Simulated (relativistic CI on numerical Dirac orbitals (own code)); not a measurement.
## Level scheme of Bh XXXI

Calculated at this level of theory: Dirac-Coulomb-Breit CI, KLI orbitals optimised for each configuration, QED by a radiative potential, unscaled Slater integrals (own radial code, finite nucleus).

Configuration list (outside the closed core [Kr] 4d10): 4f¹⁴5s²5p⁶5d⁹, 4f¹⁴5s²5p⁶5d⁸5f, 4f¹⁴5s²5p⁵5d¹⁰, 4f¹⁴5s²5p⁶5d⁸6s, 4f¹⁴5s²5p⁶5d⁸5g, 4f¹⁴5s²5p⁵5d⁹5f, 4f¹⁴5s5p⁶5d¹⁰, 4f¹⁴5s²5p⁶5d⁸6p, 4f¹⁴5s²5p⁶5d⁷5f6s, 4f¹⁴5s²5p⁵5d⁹5g, 4f¹⁴5s5p⁶5d⁹5f, 4f¹⁴5s²5p⁶5d⁷6s6p, 4f¹⁴5s²5p⁶5d⁸6d, 4f¹⁴5s²5p⁵5d⁹6s, 4f¹⁴5s²5p⁶5d⁷5f5g, 4f¹⁴5s²5p⁶5d⁸7s, 4f¹⁴5s²5p⁶5d⁸6f, 4f¹⁴5s²5p⁶5d⁸7p, 4f¹³5s²5p⁶5d¹⁰, 4f¹⁴5p⁶5d¹⁰5f, 4f¹⁴5p⁶5d¹⁰6p, 4f¹⁴5s²5p⁶5d⁷6s², 4f¹⁴5s²5p⁶5d⁶5f6s², 4f¹⁴5s²5p⁶5d⁶5g6s², 4f¹⁴5s²5p⁵5d⁷5f6s², 4f¹⁴5p⁶5d¹⁰6s, 4f¹⁴5p⁵5d¹⁰5f6s. Double excitations out of closed p, d and f shells are left out; levels of such configurations are missing from the list, as are those of other unlisted configurations, and high levels can miss mixing partners.

The lowest level is 4f¹⁴5s²5p⁶5d⁹ ²D5/2, with 100 % of that term; Hund's rules for 4f¹⁴5s²5p⁶5d⁹ give ²D with J = 5/2, in agreement.

```tsv
No.	Configuration	Term	J	E (cm⁻¹)	%	Landé g	Lifetime (s)
1	4f¹⁴5s²5p⁶5d⁹	²D	5/2	0	100	1.197	
2	4f¹⁴5s²5p⁶5d⁹	²D	3/2	223544	100	0.796	5.57e-06
3	4f¹⁴5s²5p⁵5d¹⁰	²P°	3/2	1401845	42	1.432	2.19e-10
4	4f¹⁴5s²5p⁶5d⁸5f	⁴D°	5/2	1412718	27	1.152	1.44e-09
5	4f¹⁴5s²5p⁶5d⁸5f	⁴F°	7/2	1422856	44	1.181	1.86e-07
6	4f¹⁴5s²5p⁵5d¹⁰	²P°	3/2	1438906	29	1.284	6.98e-11
7	4f¹⁴5s²5p⁶5d⁸5f	²I°	13/2	1440037	42	1.074	
8	4f¹⁴5s²5p⁶5d⁸5f	⁴G°	9/2	1442288	36	1.137	2.18e-04
9	4f¹⁴5s²5p⁶5d⁸5f	²F°	5/2	1442668	38	1.111	5.65e-10
10	4f¹⁴5s²5p⁶5d⁸5f	⁴H°	11/2	1450843	39	1.111	1.05e-02
11	4f¹⁴5s²5p⁶5d⁸5f	²G°	7/2	1461988	31	1.101	2.26e-09
12	4f¹⁴5s²5p⁶5d⁸5f	²D°	3/2	1464268	49	0.923	6.76e-10
13	4f¹⁴5s²5p⁶5d⁸5f	²H°	9/2	1476523	38	1.034	2.61e-04
14	4f¹⁴5s²5p⁶5d⁸5f	²P°	1/2	1478872	40	0.831	3.36e-08
15	4f¹⁴5s²5p⁶5d⁸5f	⁴I°	15/2	1478908	84	1.176	1.32e-03
16	4f¹⁴5s²5p⁶5d⁸5f	²P°	1/2	1482280	55	0.878	5.78e-10
17	4f¹⁴5s²5p⁶5d⁸5f	²G°	9/2	1484524	54	1.139	1.41e-05
18	4f¹⁴5s²5p⁶5d⁸5f	⁴H°	13/2	1490430	68	1.177	1.00e-03
19	4f¹⁴5s²5p⁶5d⁸5f	²F°	7/2	1502447	47	1.115	3.66e-09
20	4f¹⁴5s²5p⁶5d⁸5f	²H°	11/2	1506933	47	1.153	3.12e-04
21	4f¹⁴5s²5p⁶5d⁸5f	²F°	5/2	1515073	43	0.992	1.44e-08
22	4f¹⁴5s²5p⁶5d⁸5f	²G°	9/2	1527199	45	1.149	2.03e-04
23	4f¹⁴5s²5p⁶5d⁸5f	⁴G°	11/2	1539625	49	1.162	2.30e-04
24	4f¹⁴5s²5p⁶5d⁸5f	²D°	5/2	1545160	38	1.029	1.79e-09
25	4f¹⁴5s²5p⁶5d⁸5f	²P°	3/2	1548780	40	1.210	4.20e-11
26	4f¹⁴5s²5p⁶5d⁸5f	²D°	3/2	1555530	30	1.307	4.71e-12
27	4f¹⁴5s²5p⁶5d⁸5f	⁴G°	7/2	1572684	31	1.070	3.41e-12
28	4f¹⁴5s²5p⁶5d⁸5f	⁴F°	5/2	1575014	25	1.118	3.04e-12
29	4f¹⁴5s²5p⁶5d⁸5f	²F°	7/2	1581060	46	1.155	1.75e-10
30	4f¹⁴5s²5p⁶5d⁸6s	⁴F	9/2	1622134	86	1.300	2.09e-07
31	4f¹⁴5s²5p⁶5d⁸5f	⁴F°	3/2	1624124	77	0.530	1.17e-08
32	4f¹⁴5s²5p⁶5d⁸6s	²F	7/2	1639300	59	1.124	1.55e-08
33	4f¹⁴5s²5p⁶5d⁸5f	⁴D°	1/2	1639331	46	1.163	9.51e-09
34	4f¹⁴5s²5p⁶5d⁸5f	⁴F°	5/2	1643243	38	0.889	2.02e-10
35	4f¹⁴5s²5p⁶5d⁸6s	²D	5/2	1647770	47	1.357	4.51e-08
36	4f¹⁴5s²5p⁶5d⁸5f	⁴D°	3/2	1653957	37	1.078	3.82e-10
37	4f¹⁴5s²5p⁶5d⁸5f	⁴I°	11/2	1654976	62	0.972	4.56e-06
38	4f¹⁴5s²5p⁶5d⁸6s	²D	3/2	1656126	50	1.002	1.87e-08
39	4f¹⁴5s²5p⁶5d⁸5f	⁴H°	9/2	1656942	45	1.016	4.53e-06
40	4f¹⁴5s²5p⁶5d⁸5f	⁴H°	7/2	1660320	34	0.922	1.78e-10
41	4f¹⁴5s²5p⁶5d⁸5f	²K°	13/2	1671207	78	0.965	1.63e-05
42	4f¹⁴5s²5p⁶5d⁸5f	²G°	9/2	1677106	34	1.003	8.14e-06
43	4f¹⁴5s²5p⁶5d⁸5f	²D°	5/2	1678740	41	1.065	2.61e-09
44	4f¹⁴5s²5p⁶5d⁸5f	⁴D°	1/2	1681605	57	0.930	4.33e-10
45	4f¹⁴5s²5p⁶5d⁸5f	²F°	7/2	1688672	47	1.092	1.74e-10
```

Energies count from the lowest computed level; ° marks odd parity; lifetimes are radiative, by E1, M1, E2, M2, E3 decay to levels of this space only; some are left blank where a channel outside the calculation adds to the decay or the decay crosses a small, uncertain gap.

The mean weight of the leading LS term, summed over parents, in these 45 levels is 49 %, and that of the leading jj configuration (from the same eigenvectors) 87 %, so jj coupling describes them better and the LS labels are nominal.

At this charge energies of transitions that change n are usually good to better than 1 %, and those within a shell (Δn = 0) to a few per cent.

LS names give the leading component of a level, which can be under half, so a name can repeat, a term be missing and a line seem to break the LS rules.

The calculation behind this took 14 s on one thread of Intel Xeon Platinum 8259CL (Skylake/Cascade Lake). The host was shared with other jobs.
